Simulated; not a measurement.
Values are calculated unless marked as measured or tabulated.
Q: The mean radii <r> (bohr) of the occupied orbitals of an atom or ion are listed with their occupations. Code: a radial shooting solver on a logarithmic mesh with Libxc functionals. Model: scalar-relativistic Kohn-Sham, BLYP, spin-polarised, spherical densities, point nucleus.

orbital  occ.      <r>
1s up       1  0.01216
1s down     1  0.01216
2s up       1  0.05104
2s down     1  0.05104
2p up       3  0.04873
2p down     3  0.04873
3s up       1   0.1320
3s down     1   0.1320
3p up       3   0.1382
3p down     3   0.1382
3d up       5   0.1262
3d down     5   0.1262
4s up       1   0.2837
4s down     1   0.2837
4p up       3   0.3093
4p down     3   0.3093
4d up       5   0.3197
4d down     5   0.3197
4f up       7   0.3101
4f down     7   0.3100
5s up       1   0.5771
5s down     1   0.5761
5p up       3   0.6544
5p down     3   0.6532
5d up       5   0.7548
5d down     5   0.7537
6s up       1    1.243
6s down     1    1.251
6p up       3    1.535
6p down     3    1.550
5f up       7    1.051
5f down     2    1.066
7s up       1    2.857

Name the element and its charge. Open shells, if any, are filled with parallel spins first.

A: Z = 99, einsteinium, charge +3: Es3+ in [Rn] 5f9 7s1. The 1s radius gives Z: for a bare nucleus <r> = (2 gamma + 1)/(2Z) with gamma = sqrt(1 - (Z/c)^2), 0.01203 bohr for Z = 99, and screening makes it slightly larger (0.01216 here). The occupations add up to 96, and the charge is Z minus that.

Run time: the calculation behind this took 0.51 s on one thread (processor not recorded).
